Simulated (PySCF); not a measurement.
Method: delta-SCF UKS SCAN, pcX-2 on the ionised atom, pcseg-1 elsewhere, spin-free X2C in PySCF 2.14.0. Geometries: GFN2-xTB; isolated species, one conformer each. Values against the vacuum level.

(1) Order these sites by rising C 1s binding energy.
A. C3 in `[N:1]#[C:2][c:3]1[n:4][cH:5][c:6]([Cl:7])[o:8]1`
B. C5 in `[N:1]#[C:2][c:3]1[n:4][c:5]([Cl:6])[cH:7][o:8]1`
C. C3 in `[O:1]=[C:2]1[CH2:3][CH2:4][O:5]1`
D. C4 in `[O:1]=[CH:2][C@H:3]1[CH2:4][O:5]1`

(2) Order these sites by rising O 1s binding energy.
A. O5 in `[O:1]=[C:2]1[CH2:3][CH2:4][O:5]1`
B. Oxygen in `N#Cc1ncc(Cl)o1`
C. O1 in `[O:1]=[CH:2][C@H:3]1[CH2:4][O:5]1`

## Answers

(1) C (291.80 eV), D (293.03 eV), B (293.65 eV), A (294.38 eV).

From the lowest up, the atoms are bonded to: 2 C and 2 H (291.80); O, C and 2 H (293.03); Cl, N (aromatic in the SMILES) and C (aromatic in the SMILES) (293.65); O (aromatic in the SMILES), N (aromatic in the SMILES) and C (294.38).

(2) C (538.38 eV), A (539.51 eV), B (541.66 eV).

From the lowest up, the atoms are bonded to: C (double bond) (538.38); 2 C (539.51); 2 C (aromatic in the SMILES) (541.66).

Cost: 4 timed runs behind this (inputs of 9 atoms) took 20 s to 2.1 min of wall time each, on one thread of Arm Neoverse V1 (where recorded). Some hosts were shared, so the times are rough.
